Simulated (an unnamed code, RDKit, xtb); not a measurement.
Molecule: C$_{4}$H$_{6}$GeO, charge 0, multiplicity 1. SMILES: o1[c](ccc1)[GeH3]

Atoms: Ge1, C2, C3, C4, C5, O6, H7, H8, H9, H10, H11, H12. Bonds: Ge1-C2, Ge1-H7, Ge1-H8, Ge1-H9, C2-C3, C2-O6, C3-C4, C3-H10, C4-C5, C4-H11, C5-O6, C5-H12.

Optimised bond lengths (Å) and angles (degrees) at several levels: GFN-FF with xtb; UFF with RDKit; GFN1-xTB with xtb; r2SCAN/def2-TZVP with the unnamed code; PBE0/def2-TZVP with the unnamed code.

```csv
coordinate,GFN-FF,UFF,GFN1-xTB,r2SCAN/def2-TZVP,PBE0/def2-TZVP
Ge1-C2,1.945,1.917,1.929,1.930,?
Ge1-H7,1.540,1.550,1.491,1.533,?
Ge1-H8,1.539,1.550,1.490,1.531,?
C2-C3,1.374,1.378,1.374,1.365,?
C2-O6,1.367,1.312,1.362,1.376,?
C3-C4,1.395,1.378,1.419,1.426,?
C3-H10,1.077,1.082,1.081,1.079,1.079
C4-C5,1.374,1.381,1.359,1.357,?
C2-Ge1-H7,110.5,109.3,110.7,110.5,110.5
C2-Ge1-H8,110.5,109.5,109.3,106.8,?
H7-Ge1-H8,108.4,109.6,109.2,110.1,?
H7-Ge1-H9,108.5,109.6,107.7,108.9,?
Ge1-C2-C3,125.8,125.6,135.0,133.0,?
```

Some entries are withheld; supply them.


- Ge1-C2, PBE0/def2-TZVP: 1.933
- Ge1-H7, PBE0/def2-TZVP: 1.536
- Ge1-H8, PBE0/def2-TZVP: 1.534
- C2-C3, PBE0/def2-TZVP: 1.361
- C2-O6, PBE0/def2-TZVP: 1.364
- C3-C4, PBE0/def2-TZVP: 1.425
- C4-C5, PBE0/def2-TZVP: 1.353
- C2-Ge1-H8, PBE0/def2-TZVP: 106.9
- H7-Ge1-H8, PBE0/def2-TZVP: 110.0
- H7-Ge1-H9, PBE0/def2-TZVP: 109.0
- Ge1-C2-C3, PBE0/def2-TZVP: 132.4
